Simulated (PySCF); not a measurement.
The aim was a calculation of Br2Hg (SMILES [Br][Hg][Br]), singlet, geometry from GFN2-xTB (such geometries of metal compounds can be far from the true shape) (core potentials on Hg) with TPSS/def2-SV(P) (PySCF).

The PySCF input:
```python
from pyscf import gto, scf, dft

mol = gto.Mole()
mol.atom = '''
Hg    0.00000000    0.00000000    0.00000000
Br    0,00000000    0.00000000    2.42322459
Br   -0.00000000   -0.00000000   -2.42322459
'''
mol.basis = 'def2-sv(p)'
mol.ecp = {'Hg': 'def2-sv(p)'}
mol.verbose = 4
mol.build()

mf = dft.RKS(mol)
mf.xc = 'tpss'
mf.kernel()
mf.analyze()
```

The log (banner, timings and long lists left out):

```
PySCF version 2.14.0

[INPUT] verbose = 4
[INPUT] num. atoms = 3
[INPUT] num. electrons = 90
[INPUT] charge = 0
[INPUT] spin (= nelec alpha-beta = 2S) = 0
[INPUT] symmetry False subgroup None
[INPUT] Mole.unit = angstrom
[INPUT] Symbol           X                Y                Z      unit          X                Y                Z       unit  Magmom
[INPUT]  1 Hg     0.000000000000   0.000000000000   0.000000000000 AA    0.000000000000   0.000000000000   0.000000000000 Bohr   0.0
[INPUT]  2 Br     0.000000000000   0.000000000000   0.000000000000 AA    0.000000000000   0.000000000000   0.000000000000 Bohr   0.0
[INPUT]  3 Br     0.000000000000   0.000000000000  -2.423224590000 AA    0.000000000000   0.000000000000  -4.579230813411 Bohr   0.0

WARN: Atoms [0 1] have the same coordinates

WARN: Atoms [1 0] have the same coordinates

Traceback (most recent call last):
  File "input.py", line 12, in <module>
  File "site-packages/pyscf/gto/mole.py", line 2624, in build
  File "site-packages/pyscf/gto/mole.py", line 2854, in dump_input
  File "site-packages/pyscf/gto/mole.py", line 2440, in enuc
  File "site-packages/pyscf/gto/mole.py", line 1545, in classical_coulomb_energy
RuntimeError: Ill geometry
```

### Question
What went wrong, and how is it mended?

### Answer
A coordinate of atom 2 has a decimal comma. The program stops before any SCF cycle: `RuntimeError: Ill geometry`. Mend: use a decimal point.
```diff
-Br    0,00000000    0.00000000    2.42322459
+    Br    0.00000000    0.00000000    2.42322459
```
The mended run converges to -5301.02822 Eh.
